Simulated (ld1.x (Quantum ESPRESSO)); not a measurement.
Cutoff test, Cm (Z = 96), TM semilocal

ld1.x (Quantum ESPRESSO) 7.5 input, shortened:

```
&input
   title='Cm', zed=96., rel=1, dft='BP', iswitch=3,
   config='[Rn] 5f7 6d1 7s2 7p0'
 /
 &inputp
   pseudotype=1, tm=.true., lloc=2,
   nlcc=.false.
 /
4
6S  1  0   2.00   0.00  2.00  2.00  0.0
6P  2  1   6.00   0.00  1.75  1.75  0.0
5F  4  3   7.00   0.00  1.25  1.25  0.0
6D  3  2   1.00   0.00  2.50  2.50  0.0
 &test
   configts(1)='5f7 6s2 6p6 6d1 7s2 7p0'
 /
```

Occupied shells without a wave of their own: 7s. They enter only through the test configuration that unscreens the potential.

The pseudo-atom Hamiltonian at the reference potential is diagonalised in spherical Bessel functions j_l(qr) that vanish at 20 bohr, with q² up to the cutoff. All-electron valence levels (Ry): 6s -4.1279, 7s -0.3439, 6p -1.9144, 7p -0.0872, 5f -0.5063, 6d -0.1574.

Problem. How do the lowest levels (Ry) of each channel move with the cutoff, and are there ghosts?

Solution.

```json
{"cutoff (Ry)": "8", "s #1": "-3.9332", "s #2": "-0.3952", "p #1": "-1.7945", "p #2": "-0.0789", "p #3": "0.0591", "f #1": "0.0971", "d #1": "-0.1464", "d #2": "0.0498", "Σ f·Δε (mRy)": "5378.6"}
{"cutoff (Ry)": "12", "s #1": "-4.0244", "s #2": "-0.3968", "p #1": "-1.8030", "p #2": "-0.0801", "p #3": "0.0587", "f #1": "0.0971", "d #1": "-0.1568", "d #2": "0.0491", "Σ f·Δε (mRy)": "5131.4"}
{"cutoff (Ry)": "21", "s #1": "-4.1162", "s #2": "-0.4090", "p #1": "-1.8811", "p #2": "-0.0845", "p #3": "0.0576", "f #1": "0.0970", "d #1": "-0.1573", "d #2": "0.0491", "Σ f·Δε (mRy)": "4454.4"}
{"cutoff (Ry)": "30", "s #1": "-4.1181", "s #2": "-0.4116", "p #1": "-1.9096", "p #2": "-0.0868", "p #3": "0.0570", "f #1": "0.0970", "d #1": "-0.1574", "d #2": "0.0491", "Σ f·Δε (mRy)": "4273.7"}
{"cutoff (Ry)": "45", "s #1": "-4.1271", "s #2": "-0.4120", "p #1": "-1.9115", "p #2": "-0.0869", "p #3": "0.0570", "f #1": "0.0963", "d #1": "-0.1574", "d #2": "0.0491", "Σ f·Δε (mRy)": "4238.5"}
{"cutoff (Ry)": "55", "s #1": "-4.1275", "s #2": "-0.4124", "p #1": "-1.9134", "p #2": "-0.0870", "p #3": "0.0569", "f #1": "0.0357", "d #1": "-0.1574", "d #2": "0.0491", "Σ f·Δε (mRy)": "3801.1"}
{"cutoff (Ry)": "70", "s #1": "-4.1278", "s #2": "-0.4125", "p #1": "-1.9143", "p #2": "-0.0871", "p #3": "0.0569", "f #1": "-0.2130", "d #1": "-0.1574", "d #2": "0.0491", "Σ f·Δε (mRy)": "2054.8"}
{"cutoff (Ry)": "100", "s #1": "-4.1279", "s #2": "-0.4125", "p #1": "-1.9144", "p #2": "-0.0871", "p #3": "0.0569", "f #1": "-0.4594", "d #1": "-0.1574", "d #2": "0.0491", "Σ f·Δε (mRy)": "328.8"}
{"cutoff (Ry)": "120", "s #1": "-4.1279", "s #2": "-0.4125", "p #1": "-1.9144", "p #2": "-0.0871", "p #3": "0.0569", "f #1": "-0.4956", "d #1": "-0.1574", "d #2": "0.0491", "Σ f·Δε (mRy)": "75.1"}
{"cutoff (Ry)": "180", "s #1": "-4.1279", "s #2": "-0.4125", "p #1": "-1.9144", "p #2": "-0.0871", "p #3": "0.0569", "f #1": "-0.5062", "d #1": "-0.1574", "d #2": "0.0491", "Σ f·Δε (mRy)": "0.5"}
{"cutoff (Ry)": "230", "s #1": "-4.1279", "s #2": "-0.4125", "p #1": "-1.9144", "p #2": "-0.0871", "p #3": "0.0569", "f #1": "-0.5063", "d #1": "-0.1574", "d #2": "0.0491", "Σ f·Δε (mRy)": "0.2"}
{"cutoff (Ry)": "400", "s #1": "-4.1279", "s #2": "-0.4125", "p #1": "-1.9144", "p #2": "-0.0871", "p #3": "0.0569", "f #1": "-0.5063", "d #1": "-0.1574", "d #2": "0.0491", "Σ f·Δε (mRy)": "0.0"}
```

Result: no extra level below or beside the all-electron valence levels (s, p, f, d tested); the semilocal form is local in each channel, so this says nothing of the separable form that plane-wave codes build from it; 10 mRy is reached at 160 Ry and 1 mRy at 180 Ry.

The potential misses its own reference levels by up to 0.9 eV. Its largest configuration-test error is -4017 meV.

Cost: the calculation behind this took 9.2 s (wall time) on one thread (processor not recorded).
